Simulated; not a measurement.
C2H6BNOS can be A, `CB(O)C(=N)S`, or B, `CC(=N)SBO`.

Calculated with an electronic-structure code (gas phase, PBE0-D4/def2-TZVP geometries, no zero-point term in ΔE). CBS: MP2 limit from def2 TZ/QZ plus the TZ coupled-cluster correction, frozen cores. Functionals use def2-TZVPP. B3LYP here is the variant with VWN-RPA as its local correlation; programs differ in this. Each species was taken in one conformer, which may not be the lowest.

**Question.** Which is lower in electronic energy at CCSD(T)/CBS, and by how much? (An estimate is asked.)

**Answer.** The calculation gave: B, by 31.2 kJ/mol.

**Question.** Give E(B) − E(A) in kJ/mol with PBE-D4, HF/def2-TZVPP, B3LYP-D4, PBE0-D4, B3LYP, CCSD(T)/def2-TZVPP, CCSD/def2-TZVPP. (Estimate.)

**Answer.** The program gave: PBE-D4 -36.1, HF/def2-TZVPP -34.7, B3LYP-D4 -32.1, PBE0-D4 -34.6, B3LYP -33.2, CCSD(T)/def2-TZVPP -31.2, CCSD/def2-TZVPP -29.6. None reverses the order clearly.

Largest T1 diagnostic: 0.014.

Wall times of runs on species here (12 atoms): PBE-D4/def2-TZVPP single point (2 runs), 2.5 to 3.1 s each; CCSD(T)/def2-TZVPP single point (2 runs), 3.4 to 5.2 min each. They ran on 4 threads of AMD EPYC 7R43 or Arm Neoverse V1. The hosts were shared with other jobs. The program was a development build.
